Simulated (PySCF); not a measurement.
## A survey of ²⁹Si NMR shifts

Computational details: GIAO PBE0/pcSseg-1 shieldings, GFN2-xTB geometry, in PySCF 2.14.0 with density-fitted response routines (relativity neglected, one conformer, equivalent nuclei averaged, in vacuum).

Shieldings were converted by a linear fit to measured shifts: ²⁹Si (scatter 8.9 ppm rms, 25.8 ppm with the 6 outliers that the fit left out vs TMS, solution or neat liquid). A few per cent of atoms miss by over 2 rms, more outside the fitted compound classes.

(1) Give the ²⁹Si shifts of `C#C[C@@H]1CS[Si@H](OC)S1`, `C1CN[SiH2]N1`, `O=C/C=C\[SiH]1SCCS1`, `COc1sccc1S[SiH3]`.

(2) Match the shifts 59.8, 6.1, -8.5, -28.9, -50.8 ppm to `C=[SiH2]`, `[SiH3]SCc1ccc(S)o1`, `CC#C[C@@H]1CS[Si@H](O)S1`, `C[C@@H]1[SiH2]SC[C@]1(F)C(F)F`, `C1CN[SiH2]N1`.

Answers

(1) 
```json
{"compound": "C#C[C@@H]1CS[Si@H](OC)S1", "environment": "silicon bonded to O, 2 S, H, in a 5-membered ring", "δ (ppm)": "7.3"}
{"compound": "C1CN[SiH2]N1", "environment": "silicon bonded to 2 N, 2 H, in a 5-membered ring", "δ (ppm)": "-28.9"}
{"compound": "O=C/C=C\\[SiH]1SCCS1", "environment": "silicon bonded to C, 2 S, H, in a 5-membered ring", "δ (ppm)": "-21.8"}
{"compound": "COc1sccc1S[SiH3]", "environment": "silicon bonded to S, 3 H", "δ (ppm)": "-52.7"}
```

(2) 59.8: C=[SiH2] (silicon bonded to C, 2 H); 6.1: CC#C[C@@H]1CS[Si@H](O)S1 (silicon bonded to O, 2 S, H, in a 5-membered ring); -8.5: C[C@@H]1[SiH2]SC[C@]1(F)C(F)F (silicon bonded to C, S, 2 H, in a 5-membered ring); -28.9: C1CN[SiH2]N1 (silicon bonded to 2 N, 2 H, in a 5-membered ring); -50.8: [SiH3]SCc1ccc(S)o1 (silicon bonded to S, 3 H).

Timing: 9 timed runs behind this (PBE0/pcSseg-1 NMR shielding; inputs of 6 to 19 atoms) needed 3.5 to 95 s of wall time each (median 44 s), on one thread of various Arm Neoverse processors (where recorded). Some hosts were shared with other jobs, which can slow a run.
